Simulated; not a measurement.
`N/C(Cl)=[CH]/[AlH2]` + `N=CO` → `N=C[O][AlH2]` + `C=C(N)Cl`  (ligand exchange at the Al–C bond)

Calculated with an electronic-structure code (gas phase, PBE0-D4/def2-TZVP geometries, no zero-point term in ΔE). CCSD(T)/CBS adds triple-zeta CCSD(T) − MP2 to the extrapolated MP2 energy (def2 sets, frozen cores). This one scheme is used for every species. Functionals use def2-TZVPP. Each species was taken in one conformer, which may not be the lowest.

`N/C(Cl)=[CH]/[AlH2]`:

```xyz
10

N    -1.938   -0.049    0.717
C    -0.589    0.042    0.558
Cl    0.191    0.352    2.083
C     0.114   -0.120   -0.576
Al    2.010   -0.087   -0.820
H    -2.352    0.358    1.537
H    -2.496   -0.042   -0.120
H    -0.517   -0.297   -1.450
H     2.547   -0.307   -2.300
H     3.030    0.150    0.370
```

`N=CO`:

```xyz
6

N    -0.721   -0.707    0.236
C     0.301   -0.037   -0.063
O     0.266    1.291   -0.197
H    -0.509   -1.697    0.295
H     1.310   -0.413   -0.247
H    -0.647    1.564   -0.024
```

`N=C[O][AlH2]`:

Cartesian coordinates in Å:
```
N 1.534 0.618 -1.006
C 0.654 1.115 -0.257
O -0.509 0.578 0.137
Al -1.083 -0.954 0.628
H 1.283 -0.322 -1.316
H 0.795 2.123 0.136
H -2.632 -1.028 0.882
H -0.043 -2.129 0.795
```

`C=C(N)Cl`:

Z-matrix (Å, degrees):
```
C
C 1 1.330
H 1 1.078 2 121.1
H 1 1.083 2 120.1 3 -178.8
N 2 1.378 1 127.5 3 173.9
Cl 2 1.734 1 120.5 3 -2.4
H 5 1.007 2 115.0 1 148.5
H 5 1.008 2 114.1 1 15.3
```

```csv
level,ΔE (kJ/mol)
ωB97X-V,-89.9
CCSD(T)/def2-TZVPP,-93.3
MP2/CBS(def2),-90.0
CCSD/CBS(def2),-96.4
```

(1) What does CCSD(T)/CBS give? (Estimate.)

Largest T1 diagnostic among the species: 0.015.

Results:

(1) The program gave: -93.1 kJ/mol. The listed levels differ from it by 3.2, -0.2, 3.1, -3.3 kJ/mol.

From PBE to PBE0 (25 % exact exchange), in def2-TZVPP and without D4, ΔE moves by −3.2 kJ/mol. In def2-TZVPP, CCSD(T) changes the Hartree–Fock value by +11.7 kJ/mol (the triples alone add +3.2 kJ/mol) and MP2 changes it by +14.8 kJ/mol.

CCSD(T)/CBS has its own doubt, a few kJ/mol and more with outer-core shells, so smaller differences from it don't rank the levels.

Wall-clock times of runs on species here (6 to 10 atoms): PBE0-D4/def2-TZVPP single point (4 runs), 0.85 to 3.1 s each on 2 to 4 threads; wB97X-V/def2-TZVPP single point (4 runs), 2.7 to 8.5 s each on 2 to 4 threads; PBE0-D4/def2-TZVP relaxation (4 runs), 8 s to 1.9 min each on 2 to 4 threads; CCSD(T)/def2-TZVPP single point (4 runs), 8 s to 1.9 min each on 2 to 4 threads; PBE0-D4/def2-TZVP vibrational analysis (3 runs), 23 to 99 s each on 2 threads. They ran on Arm Neoverse V1 or Arm Neoverse V2. The hosts were shared, and the program was a development build.
